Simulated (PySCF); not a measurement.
Precursor series Ti CH3-SH. All species are isolated molecules in the gas phase. One relaxed conformer stands for each flexible species; it need not be the lowest.

Level of theory: TPSSh-D3(BJ)/def2-TZVP // BP86-D3(BJ)/def2-SVP in PySCF. All candidates: neutral, multiplicity 1. 

- HOMO: -6.78 eV
- LUMO: -2.01 eV
- HOMO–LUMO gap: 4.77 eV

Q: Identify which member has these values.
A. [Ti(CH3)2(SH)2]
B. [Ti(CH3)4]
C. [Ti(CH3)3(SH)]
D. [Ti(CH3)(SH)3]

A: B, [Ti(CH3)4]. The others give [Ti(CH3)2(SH)2]: -7.02 eV, -2.84 eV, 4.18 eV; [Ti(CH3)(SH)3]: -7.17 eV, -3.17 eV, 4.00 eV; [Ti(CH3)3(SH)]: -6.87 eV, -2.53 eV, 4.34 eV
